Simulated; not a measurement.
**Nudged elastic band run: H11N3SSi2**

Input:

```yaml
crystal:
  periodic: [false, false, false]
  atoms:
    - { symbol: Si, position_ang: [-0.085963, 0.229792, 0.110121] }
    - { symbol: Si, position_ang: [-0.270244, 0.477659, 2.462473] }
    - { symbol: H, position_ang: [-1.659738, 0.145171, 2.935112] }
    - { symbol: H, position_ang: [0.671069, -0.39894, 3.237287] }
    - { symbol: H, position_ang: [-0.000734, 1.895487, 2.871698] }
    - { symbol: "N", position_ang: [1.606149, 0.339225, -0.290955] }
    - { symbol: H, position_ang: [2.250457, -0.307456, 0.171353] }
    - { symbol: H, position_ang: [1.848475, 0.429099, -1.281371] }
    - { symbol: "N", position_ang: [-0.817224, 1.455645, -0.912234] }
    - { symbol: H, position_ang: [-1.837795, 1.495137, -0.958757] }
    - { symbol: H, position_ang: [-0.436679, 2.404807, -0.865291] }
    - { symbol: "N", position_ang: [-0.85209, -1.335376, -0.235312] }
    - { symbol: H, position_ang: [-1.670671, -1.599054, 0.321925] }
    - { symbol: H, position_ang: [-1.035032, -1.553088, -1.221989] }
    - { symbol: S, position_ang: [1.743863, -3.636856, 0.330782] }
    - { symbol: H, position_ang: [0.650887, -2.808134, 0.15281] }
    - { symbol: H, position_ang: [1.42227, -3.900418, 1.629051] }
basis:
  gaussian: { orbitals: "6-31G*" }
hamiltonian:
  xc: blyp
neb:
  order_check: false
  images: 5
  f_tol: 0.03
  max_iterations: 60
  final_atoms:
    - { symbol: Si, position_ang: [0.47050314, -0.65144877, -0.93507978] }
    - { symbol: Si, position_ang: [-0.48117056, 0.20386411, 4.0821412] }
    - { symbol: H, position_ang: [-1.41321762, 1.00374253, 3.22484746] }
    - { symbol: H, position_ang: [-0.87469978, 0.37782124, 5.5149016] }
    - { symbol: H, position_ang: [0.91674918, 0.6886887, 3.88279424] }
    - { symbol: "N", position_ang: [1.61885909, 0.25461573, -1.88415679] }
    - { symbol: H, position_ang: [2.33050079, -0.24636776, -2.41806992] }
    - { symbol: H, position_ang: [1.27973645, 1.06904829, -2.40052085] }
    - { symbol: "N", position_ang: [-0.37548863, 0.58095244, -0.04538328] }
    - { symbol: H, position_ang: [-1.15775692, 0.30028785, 0.54853194] }
    - { symbol: H, position_ang: [0.17720624, 1.31050533, 0.40831073] }
    - { symbol: "N", position_ang: [-0.83167132, -1.63554534, -1.56929646] }
    - { symbol: H, position_ang: [-0.58231143, -2.4912971, -2.06983827] }
    - { symbol: H, position_ang: [-1.58441467, -1.14546287, -2.06082796] }
    - { symbol: S, position_ang: [1.80393855, -2.09733866, 0.04432115] }
    - { symbol: H, position_ang: [0.81225967, -2.95042631, 0.42612748] }
    - { symbol: H, position_ang: [-0.58202216, -1.23893941, 3.7079005] }
  initial_path:
    images:
      - { positions_ang: [[-0.085963, 0.229792, 0.110121], [-0.270244, 0.477659, 2.462473], [-1.659738, 0.145171, 2.935112], [0.671069, -0.39894, 3.237287], [-0.000734, 1.895487, 2.871698], [1.606149, 0.339225, -0.290955], [2.250457, -0.307456, 0.171353], [1.848475, 0.429099, -1.281371], [-0.817224, 1.455645, -0.912234], [-1.837795, 1.495137, -0.958757], [-0.436679, 2.404807, -0.865291], [-0.85209, -1.335376, -0.235312], [-1.670671, -1.599054, 0.321925], [-1.035032, -1.553088, -1.221989], [1.743863, -3.636856, 0.330782], [0.650887, -2.808134, 0.15281], [1.42227, -3.900418, 1.629051]] }
      - { positions_ang: [[-0.05720629, 0.14958207, 0.07061047], [-0.19451697, 0.32998714, 2.49525564], [-1.55889164, -0.03351618, 2.9679801], [0.77315118, -0.55611836, 3.18539597], [0.07485045, 1.72738214, 2.92409711], [1.64617368, 0.23097703, -0.38930522], [2.24907143, -0.5036065, -0.13305287], [1.96936487, 0.59927047, -1.10973013], [-0.8371844, 1.45208779, -0.82658074], [-1.85550661, 1.45124717, -0.95708128], [-0.41600689, 2.39487459, -0.82145318], [-0.83993081, -1.3982861, -0.35743359], [-1.56347347, -1.77918189, 0.24025439], [-0.94261757, -1.63232257, -1.3566219], [1.4781595, -3.13279578, 0.49416056], [0.46533774, -2.93296179, 0.26295749], [1.13622582, -3.03391924, 1.76725018]] }
      - { positions_ang: [[-0.02844959, 0.06937215, 0.03109995], [-0.11878994, 0.18231529, 2.52803828], [-1.45804529, -0.21220335, 3.0008482], [0.87523336, -0.71329672, 3.13350493], [0.15043489, 1.55927728, 2.97649622], [1.68619836, 0.12272906, -0.48765545], [2.24768585, -0.699757, -0.43745873], [2.09025474, 0.76944193, -0.93808925], [-0.85714481, 1.44853058, -0.74092748], [-1.87321822, 1.40735734, -0.95540557], [-0.39533478, 2.38494218, -0.77761537], [-0.82777162, -1.46119619, -0.47955517], [-1.45627595, -1.95930978, 0.15858377], [-0.85020313, -1.71155713, -1.4912548], [1.212456, -2.62873556, 0.65753911], [0.27978847, -3.05778958, 0.37310499], [0.85018164, -2.16742049, 1.90544936]] }
      - { positions_ang: [[0.00030712, -0.01083778, -0.00841058], [-0.0430629, 0.03464343, 2.56082092], [-1.35719893, -0.39089053, 3.0337163], [0.97731553, -0.87047509, 3.0816139], [0.22601934, 1.39117242, 3.02889534], [1.72622304, 0.01448109, -0.58600567], [2.24630028, -0.8959075, -0.7418646], [2.21114461, 0.9396134, -0.76644838], [-0.87710521, 1.44497337, -0.65527422], [-1.89092982, 1.36346751, -0.95372985], [-0.37466267, 2.37500977, -0.73377755], [-0.81561243, -1.52410629, -0.60167676], [-1.34907842, -2.13943766, 0.07691316], [-0.7577887, -1.7907917, -1.6258877], [0.9467525, -2.12467533, 0.82091767], [0.09423921, -3.18261737, 0.48325248], [0.56413746, -1.30092173, 2.04364854]] }
      - { positions_ang: [[0.15703913, -0.22437477, -0.31730031], [-0.18909879, 0.09105032, 3.06792768], [-1.37587183, 0.07398716, 3.09742669], [0.3599771, -0.45437631, 3.8927098], [0.45626262, 1.15701118, 3.3135283], [1.69043506, 0.09452597, -1.01872271], [2.27436711, -0.67939425, -1.30059971], [1.90067522, 0.98275836, -1.3111392], [-0.70989969, 1.15696639, -0.45197724], [-1.64653886, 1.00907429, -0.45297592], [-0.19070637, 2.02017495, -0.35308146], [-0.82096539, -1.56125264, -0.92421666], [-1.09348943, -2.25672414, -0.63867065], [-1.03333069, -1.57568209, -1.77086778], [1.23248119, -2.11556311, 0.56205216], [0.33357936, -3.10522035, 0.46421081], [0.18208425, -1.28026096, 2.59839919]] }
      - { positions_ang: [[0.31377113, -0.43791177, -0.62619005], [-0.33513468, 0.14745722, 3.57503444], [-1.39454472, 0.53886484, 3.16113708], [-0.25736134, -0.03827754, 4.7038057], [0.6865059, 0.92284994, 3.59816127], [1.65464708, 0.17457085, -1.45143975], [2.30243395, -0.462881, -1.85933481], [1.59020583, 1.02590333, -1.85583003], [-0.54269416, 0.86895942, -0.24868026], [-1.40214789, 0.65468107, 0.04777801], [-0.00675007, 1.66534014, 0.02761464], [-0.82631836, -1.59839899, -1.24675656], [-0.83790043, -2.37401062, -1.35425446], [-1.30887268, -1.36057248, -1.91584787], [1.51820987, -2.10645088, 0.30318666], [0.57291951, -3.02782333, 0.44516915], [-0.19996895, -1.25960019, 3.15314984]] }
      - { positions_ang: [[0.47050314, -0.65144877, -0.93507978], [-0.48117056, 0.20386411, 4.0821412], [-1.41321762, 1.00374253, 3.22484746], [-0.87469978, 0.37782124, 5.5149016], [0.91674918, 0.6886887, 3.88279424], [1.61885909, 0.25461573, -1.88415679], [2.33050079, -0.24636776, -2.41806992], [1.27973645, 1.06904829, -2.40052085], [-0.37548863, 0.58095244, -0.04538328], [-1.15775692, 0.30028785, 0.54853194], [0.17720624, 1.31050533, 0.40831073], [-0.83167132, -1.63554534, -1.56929646], [-0.58231143, -2.4912971, -2.06983827], [-1.58441467, -1.14546287, -2.06082796], [1.80393855, -2.09733866, 0.04432115], [0.81225967, -2.95042631, 0.42612748], [-0.58202216, -1.23893941, 3.7079005]] }
```

Run as:

```bash
$ dft run input.yaml --threads 4 --pin off --max-ram 5120MiB --backend cpu --events-out ev --progress --plain --runs-dir out
```

Output, in part (warnings, iteration lines, the closing report on the highest movable image, with atoms numbered from 0):

```
NEB end point (image 0): max|allowed force component| = 2.438e-2 eV/Å (the criterion of neb.relax_end_points is 1.000e-2)
NEB end point (image 6): max|allowed force component| = 2.486e-2 eV/Å (the criterion of neb.relax_end_points is 1.000e-2)
NEB iter   1: max|band force component| = 2.303e1 eV/Å  barrier→ = 10.8702 eV  barrier← = 11.5803 eV  Δτ_max = 0.2000 Å  (218 SCF iters)
NEB iter   2: max|band force component| = 5.957e0 eV/Å  barrier→ = 3.9110 eV  barrier← = 4.6211 eV  Δτ_max = 0.2000 Å  (177 SCF iters)
NEB iter   3: max|band force component| = 3.041e0 eV/Å  barrier→ = 3.5066 eV  barrier← = 4.2167 eV  Δτ_max = 0.1980 Å  (157 SCF iters)
NEB iter   4: max|band force component| = 1.591e0 eV/Å  barrier→ = 3.2580 eV  barrier← = 3.9681 eV  Δτ_max = 0.2000 Å  (159 SCF iters)
NEB iter   5: max|band force component| = 1.669e0 eV/Å  barrier→ = 2.7768 eV  barrier← = 3.4869 eV  Δτ_max = 0.1024 Å  (153 SCF iters)
NEB iter   6: max|band force component| = 1.773e0 eV/Å  barrier→ = 2.4692 eV  barrier← = 3.1793 eV  Δτ_max = 0.0503 Å  (150 SCF iters)
NEB iter   7: max|band force component| = 1.758e0 eV/Å  barrier→ = 2.2316 eV  barrier← = 2.9417 eV  Δτ_max = 0.1012 Å  (149 SCF iters)
NEB iter   8: max|band force component| = 1.212e0 eV/Å  barrier→ = 1.7826 eV  barrier← = 2.4927 eV  Δτ_max = 0.1007 Å  (148 SCF iters)
NEB iter   9: max|band force component| = 7.722e-1 eV/Å  barrier→ = 1.4707 eV  barrier← = 2.1808 eV  Δτ_max = 0.1001 Å  (148 SCF iters)
NEB iter  10: max|band force component| = 6.794e-1 eV/Å  barrier→ = 1.1998 eV  barrier← = 1.9099 eV  CI = image 3  Δτ_max = 0.2000 Å  (147 SCF iters)
NEB iter  11: max|band force component| = 1.120e0 eV/Å  barrier→ = 1.4121 eV  barrier← = 2.1222 eV  CI = image 3  Δτ_max = 0.1996 Å  (145 SCF iters)
NEB iter  12: max|band force component| = 1.207e0 eV/Å  barrier→ = 1.1562 eV  barrier← = 1.8663 eV  CI = image 3  Δτ_max = 0.1998 Å  (144 SCF iters)
NEB iter  13: max|band force component| = 1.682e0 eV/Å  barrier→ = 0.9774 eV  barrier← = 1.6875 eV  CI = image 3  Δτ_max = 0.2000 Å  (153 SCF iters)
NEB iter  14: max|band force component| = 2.117e0 eV/Å  barrier→ = 1.0577 eV  barrier← = 1.7678 eV  CI = image 2  Δτ_max = 0.1991 Å  (144 SCF iters)
NEB iter  15: max|band force component| = 7.818e-1 eV/Å  barrier→ = 1.1967 eV  barrier← = 1.9068 eV  CI = image 2  Δτ_max = 0.1964 Å  (149 SCF iters)
NEB iter  16: max|band force component| = 1.049e0 eV/Å  barrier→ = 1.2167 eV  barrier← = 1.9268 eV  CI = image 2  Δτ_max = 0.1977 Å  (148 SCF iters)
NEB iter  17: max|band force component| = 1.185e0 eV/Å  barrier→ = 1.2254 eV  barrier← = 1.9356 eV  CI = image 2  Δτ_max = 0.1982 Å  (148 SCF iters)
NEB iter  18: max|band force component| = 1.388e0 eV/Å  barrier→ = 1.1983 eV  barrier← = 1.9084 eV  CI = image 2  Δτ_max = 0.1977 Å  (147 SCF iters)
NEB iter  19: max|band force component| = 1.812e0 eV/Å  barrier→ = 1.0634 eV  barrier← = 1.7735 eV  CI = image 2  Δτ_max = 0.1977 Å  (145 SCF iters)
NEB iter  20: max|band force component| = 1.759e0 eV/Å  barrier→ = 1.1163 eV  barrier← = 1.8265 eV  CI = image 2  Δτ_max = 0.1991 Å  (148 SCF iters)
NEB iter  21: max|band force component| = 1.813e0 eV/Å  barrier→ = 1.0546 eV  barrier← = 1.7648 eV  CI = image 2  Δτ_max = 0.2000 Å  (147 SCF iters)
NEB iter  22: max|band force component| = 2.044e0 eV/Å  barrier→ = 1.1592 eV  barrier← = 1.8694 eV  CI = image 2  Δτ_max = 0.1959 Å  (149 SCF iters)
NEB iter  23: max|band force component| = 2.058e0 eV/Å  barrier→ = 1.1154 eV  barrier← = 1.8255 eV  CI = image 2  Δτ_max = 0.1945 Å  (151 SCF iters)
NEB iter  24: max|band force component| = 1.969e0 eV/Å  barrier→ = 1.1042 eV  barrier← = 1.8144 eV  CI = image 2  Δτ_max = 0.1992 Å  (146 SCF iters)
NEB iter  25: max|band force component| = 2.306e0 eV/Å  barrier→ = 1.1447 eV  barrier← = 1.8548 eV  CI = image 2  Δτ_max = 0.1985 Å  (150 SCF iters)
NEB iter  26: max|band force component| = 2.131e0 eV/Å  barrier→ = 1.1664 eV  barrier← = 1.8765 eV  CI = image 3  Δτ_max = 0.2000 Å  (148 SCF iters)
NEB iter  27: max|band force component| = 1.434e0 eV/Å  barrier→ = 1.2487 eV  barrier← = 1.9588 eV  CI = image 3  Δτ_max = 0.1954 Å  (148 SCF iters)
NEB iter  28: max|band force component| = 1.427e0 eV/Å  barrier→ = 1.1988 eV  barrier← = 1.9090 eV  CI = image 3  Δτ_max = 0.1974 Å  (146 SCF iters)
NEB iter  29: max|band force component| = 1.749e0 eV/Å  barrier→ = 1.2015 eV  barrier← = 1.9116 eV  CI = image 3  Δτ_max = 0.1975 Å  (146 SCF iters)
NEB iter  30: max|band force component| = 1.921e0 eV/Å  barrier→ = 1.3744 eV  barrier← = 2.0846 eV  CI = image 3  Δτ_max = 0.1973 Å  (147 SCF iters)
NEB iter  31: max|band force component| = 2.025e0 eV/Å  barrier→ = 1.8437 eV  barrier← = 2.5538 eV  CI = image 3  Δτ_max = 0.2000 Å  (149 SCF iters)
NEB iter  32: max|band force component| = 1.603e0 eV/Å  barrier→ = 2.2001 eV  barrier← = 2.9102 eV  CI = image 3  Δτ_max = 0.2000 Å  (152 SCF iters)
NEB iter  33: max|band force component| = 9.551e-1 eV/Å  barrier→ = 2.1679 eV  barrier← = 2.8780 eV  CI = image 3  Δτ_max = 0.2000 Å  (149 SCF iters)
NEB iter  34: max|band force component| = 6.208e-1 eV/Å  barrier→ = 2.0678 eV  barrier← = 2.7780 eV  CI = image 3  Δτ_max = 0.2000 Å  (144 SCF iters)
NEB iter  35: max|band force component| = 4.842e-1 eV/Å  barrier→ = 2.0045 eV  barrier← = 2.7146 eV  CI = image 3  Δτ_max = 0.2000 Å  (150 SCF iters)
NEB iter  36: max|band force component| = 4.054e-1 eV/Å  barrier→ = 1.9365 eV  barrier← = 2.6467 eV  CI = image 3  Δτ_max = 0.1864 Å  (152 SCF iters)
NEB iter  37: max|band force component| = 3.368e-1 eV/Å  barrier→ = 1.8869 eV  barrier← = 2.5970 eV  CI = image 3  Δτ_max = 0.1642 Å  (147 SCF iters)
NEB iter  38: max|band force component| = 3.467e-1 eV/Å  barrier→ = 1.8694 eV  barrier← = 2.5795 eV  CI = image 3  Δτ_max = 0.0820 Å  (141 SCF iters)
NEB iter  39: max|band force component| = 2.509e-1 eV/Å  barrier→ = 1.8333 eV  barrier← = 2.5434 eV  CI = image 3  Δτ_max = 0.0818 Å  (141 SCF iters)
NEB iter  40: max|band force component| = 2.084e-1 eV/Å  barrier→ = 1.8150 eV  barrier← = 2.5252 eV  CI = image 3  Δτ_max = 0.0813 Å  (150 SCF iters)
NEB iter  41: max|band force component| = 1.725e-1 eV/Å  barrier→ = 1.8090 eV  barrier← = 2.5191 eV  CI = image 3  Δτ_max = 0.0815 Å  (151 SCF iters)
NEB iter  42: max|band force component| = 1.603e-1 eV/Å  barrier→ = 1.8053 eV  barrier← = 2.5154 eV  CI = image 3  Δτ_max = 0.0818 Å  (150 SCF iters)
NEB iter  43: max|band force component| = 1.781e-1 eV/Å  barrier→ = 1.8026 eV  barrier← = 2.5127 eV  CI = image 3  Δτ_max = 0.0409 Å  (150 SCF iters)
NEB iter  44: max|band force component| = 1.362e-1 eV/Å  barrier→ = 1.8009 eV  barrier← = 2.5110 eV  CI = image 3  Δτ_max = 0.0409 Å  (153 SCF iters)
NEB iter  45: max|band force component| = 1.724e-1 eV/Å  barrier→ = 1.8014 eV  barrier← = 2.5115 eV  CI = image 3  Δτ_max = 0.0204 Å  (152 SCF iters)
NEB iter  46: max|band force component| = 1.706e-1 eV/Å  barrier→ = 1.7988 eV  barrier← = 2.5089 eV  CI = image 3  Δτ_max = 0.0205 Å  (154 SCF iters)
NEB iter  47: max|band force component| = 1.485e-1 eV/Å  barrier→ = 1.7968 eV  barrier← = 2.5069 eV  CI = image 3  Δτ_max = 0.0204 Å  (154 SCF iters)
NEB iter  48: max|band force component| = 1.152e-1 eV/Å  barrier→ = 1.7955 eV  barrier← = 2.5057 eV  CI = image 3  Δτ_max = 0.0408 Å  (148 SCF iters)
NEB iter  49: max|band force component| = 5.913e-2 eV/Å  barrier→ = 1.7930 eV  barrier← = 2.5031 eV  CI = image 3  Δτ_max = 0.0448 Å  (130 SCF iters)
NEB iter  50: max|band force component| = 6.565e-2 eV/Å  barrier→ = 1.7899 eV  barrier← = 2.5001 eV  CI = image 3  Δτ_max = 0.0502 Å  (152 SCF iters)
NEB iter  51: max|band force component| = 9.139e-2 eV/Å  barrier→ = 1.7863 eV  barrier← = 2.4964 eV  CI = image 3  Δτ_max = 0.0457 Å  (148 SCF iters)
NEB iter  52: max|band force component| = 8.260e-2 eV/Å  barrier→ = 1.7840 eV  barrier← = 2.4941 eV  CI = image 3  Δτ_max = 0.0598 Å  (151 SCF iters)
NEB iter  53: max|band force component| = 1.352e-1 eV/Å  barrier→ = 1.7842 eV  barrier← = 2.4944 eV  CI = image 3  Δτ_max = 0.0300 Å  (144 SCF iters)
NEB iter  54: max|band force component| = 9.148e-2 eV/Å  barrier→ = 1.7830 eV  barrier← = 2.4931 eV  CI = image 3  Δτ_max = 0.0295 Å  (146 SCF iters)
NEB iter  55: max|band force component| = 7.675e-2 eV/Å  barrier→ = 1.7829 eV  barrier← = 2.4930 eV  CI = image 3  Δτ_max = 0.0173 Å  (140 SCF iters)
NEB iter  56: max|band force component| = 3.282e-2 eV/Å  barrier→ = 1.7827 eV  barrier← = 2.4928 eV  CI = image 3  Δτ_max = 0.0106 Å  (126 SCF iters)
NEB iter  57: max|band force component| = 1.991e-2 eV/Å  barrier→ = 1.7826 eV  barrier← = 2.4927 eV  CI = image 3  Δτ_max = 0.0000 Å  (286 SCF iters)
Total energy: -31235.93708157 eV, -1147.8995152692 hartree
Atom 0 at     0.148444    -0.344922    -0.116925 Å, force    -0.009628     0.004793    -0.002676 eV/Å
Atom 1 at    -0.163560     0.105199     2.508395 Å, force     0.000957    -0.001190    -0.000307 eV/Å
Atom 2 at    -1.651220     0.276418     2.515226 Å, force    -0.000525     0.000209     0.000600 eV/Å
Atom 3 at     0.212531    -0.699889     3.715287 Å, force     0.000247     0.000319    -0.000385 eV/Å
Atom 4 at     0.516239     1.435157     2.598734 Å, force    -0.000037    -0.000465    -0.000699 eV/Å
Atom 5 at     1.740268     0.072323    -0.643154 Å, force     0.006997    -0.004094    -0.007520 eV/Å
Atom 6 at     2.437566    -0.656704    -0.787965 Å, force    -0.001661    -0.001853     0.004478 eV/Å
Atom 7 at     1.822533     0.834996    -1.318421 Å, force    -0.004334     0.003513     0.002946 eV/Å
Atom 8 at    -0.701467     1.183859    -0.319790 Å, force    -0.000314    -0.004905     0.004791 eV/Å
Atom 9 at    -1.691807     1.232278    -0.072158 Å, force     0.001296     0.001898    -0.001304 eV/Å
Atom 10 at    -0.233772     2.048893    -0.041381 Å, force    -0.000381    -0.000808    -0.001395 eV/Å
Atom 11 at    -1.032069    -1.473890    -0.699010 Å, force     0.010135     0.002122    -0.008450 eV/Å
Atom 12 at    -0.725904    -2.429271    -0.884237 Å, force    -0.001944     0.001040     0.003490 eV/Å
Atom 13 at    -1.657057    -1.122692    -1.430220 Å, force    -0.000924    -0.000336     0.004159 eV/Å
Atom 14 at     1.514587    -2.632477     0.860029 Å, force     0.000676    -0.001394     0.000227 eV/Å
Atom 15 at     0.409565    -3.388599     1.122272 Å, force    -0.000334    -0.000902     0.000096 eV/Å
Atom 16 at     0.582123    -1.107980     1.450023 Å, force    -0.000226     0.002054     0.001949 eV/Å
Dipole moment:    -0.513970     0.645055    -0.456312 e Å
```

The forces met the threshold. Neighbouring images differ by up to 1.9 eV, so the band resolves the path poorly. A vibrational analysis at the climbing image gives one clearly imaginary mode, 769i cm⁻¹: a first-order saddle point. The orbitals stay closed-shell, which can raise the energy where a bond breaks towards radicals; this wasn't checked here.

Final band (atoms are numbered from 1 in the order of the input):

| image | path coordinate (Å) | energy (eV) | Si1–Si2 (Å) | S15–H17 (Å) | Si1–S15 (Å) |
| --- | --- | --- | --- | --- | --- |
| 0 | 0.00 | 0.00 | 2.37 | 1.36 | 4.28 |
| 1 | 1.97 | 0.07 | 2.37 | 1.36 | 4.20 |
| 2 | 3.95 | 0.33 | 2.38 | 1.37 | 3.87 |
| 3 | 5.92 | 1.78 | 2.68 | 1.88 | 2.84 |
| 4 | 8.13 | -0.16 | 3.76 | 2.50 | 2.25 |
| 5 | 10.33 | -0.69 | 4.69 | 3.31 | 2.20 |
| 6 | 12.54 | -0.71 | 5.18 | 4.46 | 2.20 |

Time of the run: 9.4 min on 4 threads of Arm Neoverse V1 (shared host), peak memory 0.2 GiB.
